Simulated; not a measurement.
Rn68+, configuration [Ar].

All-electron calculation, scalar-relativistic Kohn-Sham, r2SCAN, spin-polarised, spherical densities, finite nucleus; meta-GGA in the generalised Kohn-Sham scheme; Fermi nuclear charge, rms radius 5.6915 fm. Program: a radial shooting solver on a logarithmic mesh with Libxc functionals.

Energy parts (eV):
total: -495208.24
kinetic: 585965.96
electron-nucleus: -1123965.69
Hartree: 48651.75
exchange-correlation: -5860.26

Orbitals (lengths in bohr, moments of r in powers of bohr; <r^-3> diverges for s and p1/2; r(90%) holds 90 % of the orbital's charge):
orbital  occ.  eigenvalue (eV)  <r^-3>  r(90%)
1s          2        -104279.4       -  0.0277
2s          2        -23455.46       -  0.0975
2p          6        -20745.40   36500  0.0935
3s          2        -9199.855       -   0.224
3p          6        -8410.268   10060   0.228
3d          0        -7791.563    1221   0.208
4s          0        -4781.714       -   0.410

The highest occupied level is 3p at -8410.3 eV. The electron density at the nucleus is 4.079e+06 e/bohr^3 (large components only). The density falls to 0.001 e/bohr^3 at r = 0.50 bohr.

The calculation behind this took 0.1 s (wall time) on one thread (processor not recorded).
